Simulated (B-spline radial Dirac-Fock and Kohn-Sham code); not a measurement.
Form factor and incoherent scattering function of Ra⁶¹⁺

System: radium as Ra⁶¹⁺, [Ar] 3d9.

The computed values come from an atomic code on a B-spline grid: relativistic Hartree-Fock (Dirac-Fock) wave functions, averaged over the configuration. f₀ is the Fourier transform of the spherical electron density, S the Waller-Hartree incoherent function, and s = sin θ/λ. The electron scattering factor follows from the Mott-Bethe formula f_e = 0.023934 Å⁻¹·(Z − f₀)/s².

```
s (Å⁻¹)      f₀       S  f_e (Å)
      0  27.000   0.000        –
   0.05  26.992   0.007  584.070
    0.1  26.966   0.029  146.078
   0.15  26.924   0.065   64.968
    0.2  26.865   0.115   36.580
   0.25  26.790   0.179   23.440
    0.3  26.698   0.257   16.302
   0.35  26.590   0.348   11.998
    0.4  26.466   0.453    9.205
   0.45  26.327   0.571    7.289
    0.5  26.173   0.701    5.919
    0.6  25.819   0.998    4.134
    0.7  25.410   1.340    3.057
    0.8  24.949   1.723    2.358
    0.9  24.441   2.142    1.878
      1  23.889   2.593    1.534
    1.1  23.300   3.072    1.280
    1.2  22.677   3.573    1.086
    1.4  21.354   4.625    0.814
    1.6  19.963   5.715    0.636
    1.8  18.542   6.812    0.513
      2  17.128   7.893    0.424
    2.5  13.819  10.415    0.284
      3  11.067  12.593    0.205
    3.5   8.979  14.424    0.154
      4   7.498  15.961    0.120
      5   5.797  18.379    0.079
      6   4.907  20.185    0.055
```

f₀ starts at the number of electrons, 27, and has fallen to half at s ≈ 2.56 Å⁻¹. The sum of ⟨r²⟩ over the electrons is 0.4587 bohr². For an ion f_e diverges as s goes to zero, because of the net charge.
